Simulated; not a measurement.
Values are calculated unless marked as measured or tabulated.
Es IX, configuration [Rn] 5f5. Level of theory: non-relativistic Kohn-Sham, LDA (Slater exchange, Perdew-Wang correlation), spin-unpolarised, spherical densities, point nucleus; relativity is left out, which matters for an element this heavy (a radial shooting solver on a logarithmic mesh with Libxc functionals).

Radial electron density D(r) = 4 pi r^2 rho(r):

```
   r/bohr * D(r) (the largest magnitude, 186, reaches the edge; | marks zero)
 0.002148 |       *
 0.002481 |         *
 0.002865 |           *
 0.003309 |              *
 0.003821 |                 *
 0.004413 |                    *
 0.005097 |                        *
 0.005886 |                           *
 0.006798 |                               *
 0.007851 |                                  *
 0.009067 |                                    *
  0.01047 |                                     *
  0.01209 |                                     *
  0.01397 |                                    *
  0.01613 |                                   *
  0.01863 |                                   *
  0.02151 |                                   *
  0.02484 |                                     *
  0.02869 |                                         *
  0.03314 |                                              *
  0.03827 |                                                   *
   0.0442 |                                                      *
  0.05145 |                                                      *
  0.05942 |                                                   *
  0.06862 |                                                *
  0.07925 |                                               *
  0.09153 |                                                 *
   0.1057 |                                                     *
   0.1221 |                                                     *
    0.141 |                                                 *
   0.1628 |                                          *
    0.188 |                                     *
   0.2172 |                                     *
   0.2508 |                                        *
   0.2896 |                                        *
   0.3345 |                                  *
   0.3863 |                       *
   0.4461 |                *
   0.5152 |             *
    0.595 |              *
   0.6872 |             *
   0.7936 |          *
   0.9166 |       *
    1.059 |    *
    1.222 |   *
    1.412 |  *
     1.63 | *
    1.883 |*
    2.175 *
    2.511 *
      2.9 *
     3.35 *
    3.869 *
```

D(r) has 5 maxima, at r = 0.0115, 0.0471, 0.116, 0.270, 0.605 bohr, and minima at 0.0192, 0.0768, 0.200, 0.532 bohr, inside which lie 1.89, 11.40, 31.11, 62.56 electrons.

Run time: the run behind this took 0.12 s of wall time on one thread (processor not recorded).
